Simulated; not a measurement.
Two isomers of C2H4Cl2Si: A = `Cl[C@H]1C[Si@@H]1Cl`, B = `Cl[Si]1(Cl)CC1`.

Program: an electronic-structure code. Geometries: PBE0-D4/def2-TZVP. ΔE: electronic, gas phase. CCSD(T)/CBS adds triple-zeta CCSD(T) − MP2 to the extrapolated MP2 energy (def2 sets, frozen cores). DFT in def2-TZVPP.

(1) Which isomer does CCSD(T)/CBS put lower? Give the gap. (Best estimate.)

(2) Give E(B) − E(A) in kJ/mol with B2PLYP, HF/def2-TZVPP, MP2/def2-TZVPP, CCSD(T)/def2-TZVPP, BLYP-D4, r2SCAN-D4, CCSD(T)/def2-SVP. (An estimate is asked.)

(3) Does the order hold for the free energy at 298.15 K (harmonic terms from PBE0-D4)? (Estimate.)

Largest T1 diagnostic: 0.010.

## Answers

(1) The program gave: B, by 159.5 kJ/mol.

(2) Computed: B2PLYP -158.8, HF/def2-TZVPP -163.9, MP2/def2-TZVPP -164.1, CCSD(T)/def2-TZVPP -159.0, BLYP-D4 -151.5, r2SCAN-D4 -161.9, CCSD(T)/def2-SVP -151.1. None reverses the order clearly.

(3) Computed: Yes: G(B) − G(A) = -150.5 kJ/mol.

Leaving LDA and LC-ωPBE aside and taking each functional with its dispersion term where it has one, the values, not all of them listed here, spread over 15.2 kJ/mol, from B97M-V to BLYP-D4. At CCSD(T), def2-SVP lies +8.4 kJ/mol from the extrapolated value and def2-TZVPP +0.6 kJ/mol.

Wall-clock times of runs on species here (9 atoms): BLYP-D4/def2-TZVPP single point (2 runs), 1.9 to 2.3 s each; PBE0-D4/def2-TZVP vibrational analysis (2 runs), 2 to 2.7 min each. They ran on 4 threads of Arm Neoverse V1 or Arm Neoverse V2. The hosts were shared, so the times are rough. The program was a development build.
